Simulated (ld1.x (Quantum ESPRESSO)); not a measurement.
**LDA (PZ) ultrasoft dataset for tungsten, scalar-relativistic all-electron reference.**

ld1.x (Quantum ESPRESSO) 7.5 input, shortened:

```
&input
   title='W', zed=74., rel=1, dft='PZ', iswitch=3,
   config='[Xe] 4f14 5d4 6s2 6p0'
 /
 &inputp
   pseudotype=3, tm=.true., lloc=-1, rcloc=2.55,
   nlcc=.true., new_core_ps=.true.,
   which_augfun='PSQ', rmatch_augfun=2.05
 /
6
6S  1  0   2.00   0.00  2.10  2.60  0.0
6S  1  0   0.00   4.35  2.10  2.60  0.0
6P  2  1   0.00   0.00  2.65  3.25  0.0
6P  2  1   0.00   3.35  2.65  3.25  0.0
5D  3  2   4.00   0.00  1.80  1.95  0.0
5D  3  2   0.00   0.25  1.80  1.95  0.0
 &test
   configts(1)='5d4 6s2 6p0'
 /
```

All-electron outer shells of the reference configuration (LDA (PZ), scalar-relativistic, ld1.x):

```tsv
shell	level (eV)	outermost node (bohr)	outermost maximum (bohr)
5p	-43.38	0.57	1.09
4f	-33.46	–	0.43
6s	-5.91	1.28	2.64
5d	-4.68	0.63	1.50
6p	-1.47	1.54	3.75
```

Results:

- Cutoffs needed: 25 Ry and 40 Ry (the cutoffs (Ry, on a coarse ladder) from which the occupation-weighted sum of valence levels, in a spherical-Bessel basis at the reference potential, stays within 10 and 1 mRy of its value at 400 Ry)
- Ghost test: no extra level below or beside the all-electron valence levels (s, p, d, f tested) (spherical-Bessel basis up to 400 Ry, 20 bohr box)
- Configuration tests: test run stopped at test 8 of 9 (negative rho)
- Lowest eigenvalue of the overlap operator: 0.77 (s channel)
- Density cutoff estimated by the generator: 114 Ry

Generation and tests took about 2.3 s on one core of a shared server CPU.
